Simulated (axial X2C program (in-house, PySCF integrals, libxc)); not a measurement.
**Testing model relations on SiAt**

A bond curve at the PBE0 level, with spin–orbit coupling, was computed with an axial X2C code built on PySCF integrals (basis At dyall-cv3z [12s14p10d5f1g], Si dyall-v3z [8s7p2d1f] (cores contracted in-house)) for the state Ω = 1/2 (⟨Sz⟩ = -0.49, ⟨Lz⟩ = 0.99 at PBE0). Its fit gives Re = 2.5556 Å, ωe = 322.5 cm⁻¹, ωexe = 1 cm⁻¹ and αe = 4.502e-04 cm⁻¹; the masses are 209.9871 and 27.9769 u. Two-component means X2C with spin–orbit coupling and atomic mean-field Coulomb and Gaunt terms.

Problem. Find the reduced mass, Be and the force constant.

Solution. From the PBE0 values: μ = 24.6877 u. Be = 16.8576/(μ Re²) = 0.1046 cm⁻¹. k = 5.8918×10⁻⁷ μ ωe² = 1.51 mdyn/Å.

Problem. Where do the fundamental and the first overtone lie?

Solution. ν(1←0) = ωe − 2ωexe = 320.5 cm⁻¹; ν(2←0) = 2ωe − 6ωexe = 639.0 cm⁻¹.

Problem. Estimate De from a Morse curve and compare with the computed well depth of 2.445 eV to At + Si.

Solution. De(Morse) = ωe²/(4ωexe) = 3.224 eV against 2.445 eV computed, a ratio of 1.32. The extrapolation overshoots: the well softens faster than a Morse curve, or the lowest atomic limit lies below the one to which the curve heads.

Problem. The dipole moment p changes by 4.10 D/Å at Re. What harmonic infrared intensity follows?

Solution. I = 42.256 × (dp/dR)²/μ = 29 km/mol.

Problem. Estimate the centrifugal constant by the Kratzer relation.

Solution. D = 4Be³/ωe² = 4.40e-08 cm⁻¹.

Occupations by symmetry block were frozen at the best pattern of an incomplete PBE0 search. Dissociation energies refer to the lowest single-determinant-based atoms at the same level and basis. Density functionals use the spin component along the axis (collinear). In 2c an atomic determinant is not the ground J level, so De misses part of the atomic spin–orbit lowering. This holds for PBE0. The functionals have no current-density term, which raises determinants with orbital currents, atoms included. Other states lie close and PBE0, whose exact exchange favours high spin, may order them wrongly; the determinant shown need not be the ground state. The nearest other 2c determinant of the search, Ω = 3/2, lies 0.27 eV up at the distance of the search.

The calculation behind this (2 atoms in its input) took 9.2 s of wall time on one thread (processor not recorded).
